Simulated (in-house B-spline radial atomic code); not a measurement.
The einsteinium ion Es²⁺ is squeezed into an impenetrable sphere of radius R (the orbitals vanish at R). Computed with a B-spline radial code for spherical atoms: Dirac-Hartree-Fock, average of configuration, Fermi nucleus of rms radius 5.85048 fm.

Energies in eV above the free ion in [Rn] 5f11:

```
R (bohr)  highest level (eV)  [Rn] 5f11  [Xe] 4f14 5d9 5f12 6s2 6p6  [Xe] 4f14 5d10 5f11 6s2 6p5 6d1
    9.59                 -25          0                       136.1                            27.96
    5.65                 -25    0.02919                       136.1                            28.27
    5.46                 -25    0.04618                       136.1                            28.37
    3.91               -23.7       2.06                         138                            32.65
    3.66               -22.9      3.838                       139.7                            35.38
    2.98               -17.9      21.45                         157                            57.91
    2.71               -13.4      43.27                       178.7                            83.43
    2.04                14.8      271.1                       407.2                            331.5
    1.84                40.7      489.9                         628                            562.5
    1.52                 148       1363                        1510                             1466
```

(1) Does [Xe] 4f14 5d9 5f12 6s2 6p6 fall below [Rn] 5f11 under compression?

(2) Does [Xe] 4f14 5d10 5f11 6s2 6p5 6d1 fall below [Rn] 5f11 under compression?

The highest level is first positive in the row R = 2.04 bohr, pushed up by confinement above the zero of the free ion's potential. Each configuration is held fixed and needn't be the lowest in the sphere.

## Answers

(1) No, it stays above over the whole range.

(2) No, it stays above over the whole range.

Cost: 31 timed runs behind this took 0.85 to 2.2 s of wall time each (median 1 s), on one thread (processor not recorded).
